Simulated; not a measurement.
Question: Es I, 99 electrons, occupied as [Rn] 5f11 7s2. All-electron calculation, Dirac Kohn-Sham, RPBE, spin-unpolarised, spherical densities, point nucleus; open shells are shared between the two j in proportion to 2j + 1. Program: a radial shooting solver on a logarithmic mesh with Libxc functionals. Some entries of the table are withheld. Estimate them.

orbital     occ.  eigenvalue (eV)  <r> (bohr)  <r^2> (bohr^2)
1s1/2          2        -138976.1     0.01216       0.0002104
2s1/2          2        -26703.74     0.05020        0.003062
2p1/2          2        -25791.05     0.04023        0.002076
2p3/2          4        -20233.65     0.05148        0.003234
3s1/2          2        -6893.030      0.1313         0.01990
3p1/2          2        -6481.542      0.1228         0.01775
3p3/2          4        -5176.215      0.1430         0.02380
3d3/2          4        -4550.997      0.1227         0.01768
3d5/2          6        -4298.743      0.1285         0.01926
4s1/2          2        -1827.913      0.2835         0.09091
4p1/2          2        -1639.213         (1)         0.08993
4p3/2          4        -1286.500         (2)          0.1158
4d3/2          4        -994.6367      0.3132          0.1130
4d5/2          6        -931.7890      0.3243          0.1209
4f5/2          6        -547.2424      0.3076          0.1100
4f7/2          8        -529.9004      0.3129          0.1137
5s1/2          2        -417.2938      0.5780          0.3738
5p1/2          2        -340.3157      0.5964          0.3998
5p3/2          4        -249.9384      0.6776          0.5155
5d3/2          4        -138.8066      0.7428          0.6269
5d5/2          6        -125.4317      0.7707          0.6749
6s1/2          2         -57.7987       1.279           1.830
6p1/2          2         -35.1950       1.431           2.310
6p3/2          4         -21.4487       1.718           3.346
5f5/2    4.71429          -5.3738       1.139           1.630
7s1/2          2          -3.9392         (3)           17.63
5f7/2    6.28571          -3.5944       1.191           1.815
7p1/2          0          -1.2808       5.621           36.83
6d3/2          0          -0.8376       3.856           19.49
7p3/2          0          -0.7656       6.893           55.07
6d5/2          0          -0.4722       4.592           28.02

Answer: 
(1) 4p1/2 <r> (bohr): 0.2808
(2) 4p3/2 <r> (bohr): 0.3193
(3) 7s1/2 <r> (bohr): 3.925

The calculation behind this took 0.35 s of wall time on one thread (processor not recorded).
